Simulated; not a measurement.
Reactions of C3H6BN, SMILES `BC1(C)C=N1`.

Program: an electronic-structure code. Geometries: PBE0-D4/def2-TZVP. ΔE: electronic, gas phase. CBS: MP2 limit from def2 TZ/QZ plus the TZ coupled-cluster correction, frozen cores. Functionals use def2-TZVPP. B3LYP here is the variant with VWN-RPA as its local correlation; programs differ in this. Elements past krypton have def2 core potentials. For Ga, Ge, Te outer-core shells are correlated without core-valence functions, which leaves a few kJ/mol of doubt a bond. Scalar relativity is left out up to krypton. Each species was taken in one conformer, which may not be the lowest.

| reaction | ωB97X-V (kJ/mol) | B3LYP-D4 (kJ/mol) | CCSD(T)/CBS(def2) (kJ/mol) |
| --- | --- | --- | --- |
| `BC1(C)C=N1` + `[CH3][GeH]([NH2])[SH]` → `[BH2][GeH]([CH3])[NH2]` + `CC1(S)C=N1` | 130 | 136 | 131 |
| `BC1(C)C=N1` + `C=C(S)Cl` → `BSC(=C)Cl` + `CC1C=N1` | -82 | -81 | -82 |
| `BC1(C)C=N1` + H₂Te → `B[TeH]` + `CC1C=N1` | -58 | -56 | -64 |
| `BC1(C)C=N1` + `B[SiH](C)C` → `B[SiH](C)CC` + `BC1C=N1` | 17 | 17 | 18 |
| `BC1(C)C=N1` + `[CH3][Al]([OH])[OH]` → `C[O][Al]([CH3])[OH]` + `BC1C=N1` | 62 | 59 | 69 |
| `BC1(C)C=N1` + `OCS` → `BSCO` + `CC1C=N1` | -97 | -96 | -95 |
| `BC1(C)C=N1` + `C[SiH](F)P` → `BP[SiH](C)F` + `CC1C=N1` | -29 | -26 | -28 |
| `BC1(C)C=N1` + `N=C(F)S` → `B/N=C(/F)S` + `CC1C=N1` | -99 | -105 | -93 |
| `BC1(C)C=N1` + `[NH2][GaH2]` → `B[NH][GaH2]` + `CC1C=N1` | -118 | -116 | -114 |

Largest T1 diagnostic: 0.015, for `B[TeH]`.

Wall times of runs on species here (3 to 16 atoms): PBE0-D4/def2-TZVPP single point (22 runs), 0.25 to 4.6 s each; wB97X-V/def2-TZVPP single point (22 runs), 0.75 to 13 s each; PBE0-D4/def2-TZVP relaxation (22 runs), 1.4 s to 2.5 min each; PBE0-D4/def2-TZVP vibrational analysis (18 runs), 1.5 s to 3.2 min each. They ran on 2 to 4 threads of various AMD EPYC, Arm Neoverse and Intel Xeon processors (where recorded). Some hosts were shared with other jobs. The program was a development build.
